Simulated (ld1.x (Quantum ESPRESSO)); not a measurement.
# astatine (At): one change to a TM potential, before and after

ld1.x (Quantum ESPRESSO) 7.5 input, shortened:

```
&input
   title='At', zed=85., rel=1, dft='PBE', iswitch=3,
   config='[Xe] 4f14 5d10 6s2 6p5'
 /
 &inputp
   pseudotype=2, tm=.true., lloc=0,
   nlcc=.false.
 /
2
6P  2  1   5.00   0.00  2.30  2.30  0.0
6S  1  0   2.00   0.00  1.65  1.65  0.0
 &test
   configts(1)='6s2 6p5'
 /
```

Change: fully relativistic.

Cutoffs: the cutoffs (Ry, on a coarse ladder) from which the occupation-weighted sum of valence levels, in a spherical-Bessel basis at the reference potential, stays within 10 and 1 mRy of its value at 400 Ry; they do not see the model core or the augmentation charge, which bear on the density cutoff. Errors are all-electron minus pseudo energies relative to the spin-unpolarised reference configuration.

**Question.** Predict the effect on cutoff, ghosts and configuration errors.

**Answer.** The potential gets neither clearly harder nor softer (35 Ry and 60 Ry → 35 Ry and 60 Ry); the s channel sets the loose cutoff, while the largest relative change is in p, which becomes harder; of the 7 tests that both files solve, the error grows in 0 and shrinks in 7 by more than 15 % and 0.3 meV (median size 6.5 → 2.1 meV); neither file shows a bound ghost.

```tsv
quantity	base	changed
cutoff, loose	35 Ry	35 Ry
cutoff, tight	60 Ry	60 Ry
loose cutoff by channel (10 mRy a level)	p 12 Ry, s 30 Ry	p 15 Ry, s 30 Ry
bound ghosts	none	none
error for 6s2 6p4, meV [ΔE 10.48 → 10.70 eV]	-6.5	-1.3
error for 6s2 6p3, meV [ΔE 29.19 → 29.63 eV]	-25	-10
error for 6s2 6p2, meV [ΔE 56.81 → 57.53 eV]	-60	-30
error for 6s2 6p1, meV [ΔE 93.93 → 94.95 eV]	-94	-45
error for 6s1 6p5, meV [ΔE 24.02 → 23.88 eV]	-3.1	+2.1
error for 6s2 6p4.5, meV [ΔE 4.27 → 4.37 eV]	-2.3	-0.3
error for 6s2 6p5.3, meV [ΔE -1.68 → -1.74 eV]	+0.8	+0.1
s: phases at 2.49 bohr within 0.05 rad from the reference energy up to (Ry; the scan ends near 5)	2.2	2.2
```

Of two timed runs behind this, the shorter needed 2 s of wall time and the longer 2.2 s, on one thread (processor not recorded).
